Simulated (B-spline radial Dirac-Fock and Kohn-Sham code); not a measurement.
Auger decay of the 2p1/2 hole in No²⁺

System: the No²⁺ ion, [Rn] 5f14.

Calculated with a radial B-spline solver, using independent-particle rates on relativistic LDA orbitals of the hole state (multipoles up to L = 3, Coulomb Auger matrix elements, transition energies from Dirac-Fock). Kinetic energies are configuration averages from the vacuum level; the two-hole energies are estimated from single-hole states.

| transition | kinetic energy (eV) | width (meV) | share (%) |
| --- | --- | --- | --- |
| L2-L3M3 | 541.9 | 207 | 3.6 |
| L2-L3M4 | 1197.8 | 1260 | 21.9 |
| L2-L3M5 | 1498.6 | 268 | 4.6 |
| L2-L3N2 | 4425.2 | 277 | 4.8 |
| L2-L3N4 | 5179.5 | 266 | 4.6 |
| L2-L3N5 | 5257.7 | 59.0 | 1.0 |
| L2-L3O2 | 5951.3 | 67.0 | 1.2 |
| L2-L3O4 | 6194.8 | 57.5 | 1.0 |
| L2-M1M2 | 13218.3 | 174 | 3.0 |
| L2-M2M2 | 13637.1 | 170 | 3.0 |
| L2-M2M3 | 15186.0 | 374 | 6.5 |
| L2-M2M4 | 15867.1 | 157 | 2.7 |
| L2-M2M5 | 16142.0 | 211 | 3.6 |
| L2-M3M4 | 17392.8 | 173 | 3.0 |
| L2-M4M4 | 18061.1 | 114 | 2.0 |
| L2-M4M5 | 18347.6 | 452 | 7.8 |
| L2-M2N1 | 18839.8 | 48.9 | 0.8 |
| L2-M2N2 | 19049.9 | 76.9 | 1.3 |
| L2-M2N3 | 19475.0 | 100 | 1.7 |
| L2-M2N5 | 19873.9 | 56.4 | 1.0 |
| L2-M3N2 | 20574.4 | 65.8 | 1.1 |
| L2-M4N4 | 22008.1 | 50.0 | 0.9 |
| L2-M4N5 | 22081.6 | 110 | 1.9 |
| L2-M5N4 | 22291.8 | 80.7 | 1.4 |

Coster-Kronig rates are the weakest part of this model and often come out 1.5 to 2.5 times too large. The listed channels hold 84 % of the non-radiative rate. Summed by principal shells, of 5.78 eV in all: LMM 33.0 %, LLM 30.1 %, LMN 15.3 %, LLN 12.2 %, LMO 3.6 %, LLO 2.8 %.
